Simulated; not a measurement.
Results of a calculation; reference values are marked as such.
Task: The mean radii <r> (bohr) of the occupied orbitals of an atom or ion are listed with their occupations. Code: a radial shooting solver on a logarithmic mesh with Libxc functionals. Model: scalar-relativistic Kohn-Sham, BLYP, spin-unpolarised, spherical densities, finite nucleus; Fermi nuclear charge, rms radius of each element as measured or else 0.836 A^(1/3) + 0.57 fm.

| orbital | occ. | <r> |
|---|---|---|
| 1s | 2 | 0.01143 |
| 2s | 2 | 0.04785 |
| 2p | 6 | 0.04625 |
| 3s | 2 | 0.1224 |
| 3p | 6 | 0.1285 |
| 3d | 10 | 0.1171 |
| 4s | 2 | 0.2436 |
| 4p | 5 | 0.2591 |

Name the element and its charge.

Result: Z = 103, lawrencium, charge +68: Lr68+ in [Ar] 3d10 4s2 4p5. The 1s radius gives Z: for a bare nucleus <r> = (2 gamma + 1)/(2Z) with gamma = sqrt(1 - (Z/c)^2), 0.01126 bohr for Z = 103, and screening makes it slightly larger (0.01143 here). The occupations add up to 35, and the charge is Z minus that.

Timing: the run behind this took 0.1 s of wall time on one thread (processor not recorded).
